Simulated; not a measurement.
Level of theory: the program with frozen-core SC-NEVPT2@CASSCF(6e,6o)/cc-pVTZ // PBE0-D3(BJ)/def2-TZVP.

Input:
```yaml
crystal:
  periodic: [false, false, false]
  atoms:
    - { symbol: N, position_ang: [-1.918754, -0.170767, 0.191601] }
    - { symbol: C, position_ang: [-0.794706, 0.054368, 0.047066] }
    - { symbol: Si, position_ang: [0.956478, 0.736163, -0.263914] }
    - { symbol: F, position_ang: [1.756981, -0.619764, 0.025245] }
basis:
  gaussian: { orbitals: cc-pVTZ }
correlation:
  method: sc_nevpt2
  active_space: { window: { electrons: 6, orbitals: 6 } }
```

Output:

```
WARN dft: RAYON_NUM_THREADS=2 ignored (pool sized by the plan → 2); use --threads N
Functional definition: HF
761 factors; integrals over basis functions are off by at most 1.1e-3 eV
mean field evaluation 1: about -13079.2820 eV, gradient 3.9e1 eV
mean field evaluation 2: about -13079.5177 eV, gradient 3.9e1 eV
mean field evaluation 4: about -13082.8191 eV, gradient 4.0e0 eV
mean field evaluation 8: about -13082.8891 eV, gradient 4.5e-1 eV
mean field evaluation 16: about -13067.7405 eV, gradient 4.6e1 eV
mean field -13082.89012054 eV, -480.7873440286 hartree, gradient 1.8e-6 eV, S^2 0.000000; 1 other end points of the search recorded, 0 dependent functions left out; unrestricted orbitals would lower it
reference -13082.89012054 eV, -480.7873440286 hartree; 18, 18 occupied and 106, 106 virtual orbitals, 761 factors
state -13086.11866040 eV, -480.9059906798 hartree
state -13086.11866040 eV, -480.9059906798 hartree; corrected -13100.59079815 eV, -481.4378319326 hartree
Total energy: -13100.59079815 eV, -481.4378319326 hartree
```
